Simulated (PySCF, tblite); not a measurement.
Compound: C₄H₁₄OSi₃.
Structure used (GFN2-xTB), in Å, numbered top down from 1:
```
atom  x, y, z in Å
C1     3.7191   -0.2321   -0.9261
C2     2.9578   -0.5079    0.1197
Si3    1.1319   -0.9670    0.0399
C4     0.1280    0.4942    0.7399
Si5    0.2647    2.0523   -0.3415
Si6   -1.6614    0.0122    1.1046
O7    -2.1811   -0.5300   -0.3319
C8    -3.4507   -1.0171   -0.6362
H9     4.7598    0.0449   -0.8391
H10    3.3296   -0.2727   -1.9304
H11    3.4086   -0.4499    1.1040
H12    0.9402   -2.1688    0.8722
H13    0.7687   -1.2734   -1.3465
H14    0.5603    0.7456    1.7120
H15    1.6741    2.4391   -0.4811
H16   -0.2967    1.8336   -1.6752
H17   -0.4488    3.1647    0.3011
H18   -2.4822    1.1387    1.5736
H19   -1.7678   -1.0421    2.1256
H20   -3.4505   -1.3425   -1.6773
H21   -3.7078   -1.8629    0.0060
H22   -4.2066   -0.2394   -0.5024
```

Level of theory: PBE0/pcSseg-1 in PySCF (dipole) on a GFN2-xTB geometry, gas phase.

Take the most abundant isotopes and a rigid rotor. The values belong to one conformer with, in the numbering `[CH2:1]=[CH:2][SiH2:3][C@@H:4]([SiH3:5])[SiH2:6][O:7][CH3:8]`, C1–C2–Si3–C4 -109°, C2–Si3–C4–Si5 66°, Si3–C4–Si6–O7 -57°, C4–Si6–O7–C8 180°.

Problem. Give the principal moments of inertia and the rotational constants in cm⁻¹.

Solution. Ia = 280.46, Ib = 795.36, Ic = 915.61 u·Å²; 505379 MHz·u·Å²/I gives 1802, 635.4 and 552.0 MHz, that is A = 0.06011, B = 0.02119, C = 0.01841 cm⁻¹.

Problem. What kind of rotor is it?

Solution. An asymmetric top. Ray's parameter κ = (2B − A − C)/(A − C) = -0.866; −1 is the prolate and +1 the oblate limit.

Problem. What does the inertial defect say?

Solution. Not planar: Δ = Ic − Ia − Ib = -160.20 u·Å². For a rigid frame Δ = −2 Σ m c², so Σ m c² = 80.10 u·Å² lies off the ab plane: 24.19 from hydrogen and 55.91 from heavier atoms. The atom farthest from that plane is 2.05 Å away.

Problem. Give the other two planar moments, Paa and Pbb, and the rms extents of the mass along the axes.

Solution. Paa = Σ m a² = (Ib + Ic − Ia)/2 = 715.26 and Pbb = Σ m b² = (Ia + Ic − Ib)/2 = 200.35 u·Å². With the mass M = 162.04 u, the rms extents √(P/M) along a, b and c are 2.10, 1.11, 0.70 Å.

Problem. Where do the levels up to J = 2 lie, in MHz?

Solution. Above 0(0,0):
J = 1: 1(0,1) 1187, 1(1,1) 2354, 1(1,0) 2437
J = 2: 2(0,2) 3558, 2(1,2) 4645, 2(1,1) 4896, 2(2,1) 8395, 2(2,0) 8400
The levels of one J sum to (2J + 1)J(J + 1)(A + B + C)/3.

Problem. Predict some low-J microwave lines.

Solution. The dipole components are |μa| = 0.72 D, |μb| = 0.20 D, |μc| = 0.33 D. Intensities carry the squares of the components, which stand as 1.00 : 0.08 : 0.21 (a : b : c). Some lines, for components of 0.1 D or more:

```csv
type,branch,"J(Ka,Kc)",MHz,lower level (cm⁻¹)
c,Q,"2(1,2) ← 2(0,2)",1087,0.119
a,R,"1(0,1) ← 0(0,0)",1187,0.000
b,R,"2(0,2) ← 1(1,1)",1204,0.079
b,Q,"1(1,0) ← 1(0,1)",1250,0.040
a,R,"2(1,2) ← 1(1,1)",2291,0.079
b,R,"1(1,1) ← 0(0,0)",2354,0.000
a,R,"2(0,2) ← 1(0,1)",2370,0.040
c,R,"1(1,0) ← 0(0,0)",2437,0.000
a,R,"2(1,1) ← 1(1,0)",2458,0.081
b,R,"2(1,2) ← 1(0,1)",3458,0.040
b,Q,"2(2,0) ← 2(1,1)",3504,0.163
c,R,"2(1,1) ← 1(0,1)",3708,0.040
b,Q,"2(2,1) ← 2(1,2)",3750,0.155
b,R,"2(2,1) ← 1(1,0)",5958,0.081
c,R,"2(2,1) ← 1(1,1)",6041,0.079
b,R,"2(2,0) ← 1(1,1)",6046,0.079
```

Problem. Estimate the classical rotational partition function at 100 K, 200 K and 500 K.

Solution. Point group C1, symmetry number σ = 1; q = (√π/σ)·√((kT/h)³/(ABC)), k/h = 20836.6 MHz/K: 212000 at 100 K, 600000 at 200 K, 2370000 at 500 K.

Its GFN2-xTB frequencies are all real (lowest 25 cm⁻¹). Zero-point vibration and centrifugal distortion are left out. A rigid rotor knows nothing of internal rotation, which can split or shift real lines.

Wall time with 22 atoms in the input: PBE0/pcSseg-1 NMR shielding in PySCF, 98 s, on one thread of Arm Neoverse V1. Time covers all that its run computed. The hosts were shared, so the times are rough.
